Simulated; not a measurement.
Gas-phase electronic energies from the program, PBE0-D4/def2-TZVP geometries. CBS: MP2 limit from def2 TZ/QZ plus the TZ coupled-cluster correction, frozen cores. This one scheme is used for every species. DFT in def2-TZVPP. For Ga outer-core shells are correlated without core-valence functions, which leaves a few kJ/mol of doubt a bond. Scalar relativity is left out up to krypton. One conformer a species, not always the lowest.

`[NH2][GaH][O][SiH2]O` + `N=C=O` → `O=C=N[SiH2]O` + `[NH2][GaH][OH]`  (ligand exchange at the Si–O bond)

```json
{"level": "ωB97X-V", "ΔE (kcal/mol)": "7.4"}
{"level": "ωB97M-V", "ΔE (kcal/mol)": "7.7"}
{"level": "CCSD/def2-TZVPP", "ΔE (kcal/mol)": "7.5"}
{"level": "SCS-MP2/def2-QZVPP", "ΔE (kcal/mol)": "6.8"}
```

(1) What does CCSD(T)/CBS give? (An estimate is asked.)

Largest T1 diagnostic among the species: 0.018.

## Answers

(1) The calculation gave: +7.3 kcal/mol. The listed levels differ from it by 0.1, 0.4, 0.2, -0.5 kcal/mol.

In def2-TZVPP, CCSD(T) changes the Hartree–Fock value by +2.0 kcal/mol (the triples alone add +0.4 kcal/mol) and MP2 changes it by +1.2 kcal/mol. The D4 term adds +1.7 kcal/mol with B3LYP and +0.9 kcal/mol with PBE0; it sums over pairs of atoms, weighted by their polarisabilities, and B3LYP, whose exchange is more repulsive, gets the larger term.

B3LYP here is the variant with VWN-RPA as its local correlation; programs differ in this.

CCSD(T)/CBS has its own doubt, a few kJ/mol and more with outer-core shells, so smaller differences from it don't rank the levels.

Wall times of runs on species here (4 to 11 atoms): PBE0-D4/def2-TZVPP single point (4 runs), 1.1 to 3.8 s each on 2 to 4 threads; wB97M-V/def2-TZVPP single point (4 runs), 4.3 to 13 s each on 2 to 4 threads; PBE0-D4/def2-TZVP relaxation (4 runs), 12 to 73 s each on 2 to 4 threads; PBE0-D4/def2-TZVP vibrational analysis (3 runs), 16 s to 2.4 min each on 2 threads. They ran on Arm Neoverse V2 or Intel Xeon Platinum 8259CL (where recorded). Some hosts were shared, and the program was a development build.
